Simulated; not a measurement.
Reactions of `O[Si]S`.

Isolated molecules relaxed with PBE0-D4/def2-TZVP; ΔE leaves out vibrations. CBS: MP2 limit from def2 TZ/QZ plus the TZ coupled-cluster correction, frozen cores. Small cases extrapolate CCSD(T) itself. DFT in def2-TZVPP. No spin–orbit coupling; open shells (•) take unrestricted orbitals. Spin–orbit coupling would lower the free atoms: a little for O, S, Si. Each species was taken in one conformer, which may not be the lowest.

| reaction | CCSD(T)/CBS(def2) (kJ/mol) |
| --- | --- |
| `O[Si]S` + CH₄ → `C[Si]S` + H₂O | 124 |
| `O[Si]S` + CH₃SH → `CS[Si]S` + H₂O | ? |
| `O[Si]S` + H₂O → `O[Si]O` + H₂S | -54 |
| `O[Si]S` + NH₃ → `N[Si]O` + H₂S | -8 |
| `O[Si]S` → 2 H• + O• + S• + Si• | 1682 |

Task: Fill in the missing values. (Estimate.)

Result: The calculation gave: `O[Si]S` + CH₃SH → `CS[Si]S` + H₂O: +13.3 kJ/mol.

Largest T1 diagnostic: 0.015, for `O[Si]S`.

Extrapolated directly: `O[Si]S` + CH₃SH → `CS[Si]S` + H₂O; `O[Si]S` + H₂O → `O[Si]O` + H₂S; `O[Si]S` + NH₃ → `N[Si]O` + H₂S; `O[Si]S` → 2 H• + O• + S• + Si•.

Wall-clock times of runs on species here (3 to 8 atoms): PBE0-D4/def2-TZVPP single point (10 runs), 0.2 to 3.7 s each; PBE0-D4/def2-TZVP vibrational analysis (9 runs), 0.8 to 64 s each. They ran on 2 to 4 threads of AMD EPYC 7R13 or Intel Xeon 6975P-C (where recorded). Some hosts were shared, so the times are rough. The program was a development build.
